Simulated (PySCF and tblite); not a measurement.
C₆H₁₃N, numbered as in [CH3:1][N:2]1[CH2:3][CH2:4][CH2:5][CH2:6][CH2:7]1.

Conformers came from 90 starts (ETKDG and KDG, MMFF94s, GFN2-xTB); geometries are PBE0-D3(BJ)/def2-SVP. Energies: PBE0-D3(BJ)/def2-TZVP, with GFN2-xTB thermal terms (modes under about 100 cm⁻¹ blended into free rotors). Symmetry numbers and mirror images are counted. Conformers within 4 kcal/mol (GFN2-xTB free energy) were kept, 5 at most. GIAO shieldings: PBE0/pcSseg-1. Shifts are against TMS (¹H), TMS (¹³C), NH3 (¹⁵N) at the same level. Run with PySCF (density fitting) and tblite.

(1) What shifts does this protocol give at 298.15 K under fast conformational exchange?

(2) How do the conformers differ?

Unscaled ¹⁵N shifts at such levels can be off by tens of ppm; differences between conformers or isomers are more reliable. Shifts are unscaled: against experiment ¹³C can be off by 15 ppm or more and ¹H by 0.8 ppm.

## Answers

(1) ¹H: 2.11 (H1, 3H), 2.01 (H3/H7, 4H), 1.41 (H4/H6, 4H), 1.22 (H5, 2H) ppm. ¹³C: 56.0 (C3/C7), 47.2 (C1), 28.2 (C4/C6), 26.3 (C5) ppm. ¹⁵N: 53.8 (N2) ppm.

(2) The 6-ring runs over atoms 2–3–4–5–6–7.
| conformer | shape | weight % |
| --- | --- | --- |
| 1 | 6-ring chair (all substituents equatorial) | 99.8 |
| 2 | 6-ring chair (C1 axial) | 0.2 |

```csv
signal,1,2,average
H1,2.11,2.43,2.11
H3/H7,2.00,2.71,2.01
H4/H6,1.41,1.22,1.41
H5,1.22,1.49,1.22
C1,47.2,40.4,47.2
C3/C7,56.0,54.6,56.0
C4/C6,28.2,20.2,28.2
C5,26.3,28.4,26.3
N2,53.8,34.4,53.8
```


¹⁵N shifts are against a computed isolated NH3 molecule, about 20 ppm from the liquid.

The run behind this (20 atoms in its input) took 1.8 min of wall time on one thread of Arm Neoverse V1. The host was shared, so the time is rough.
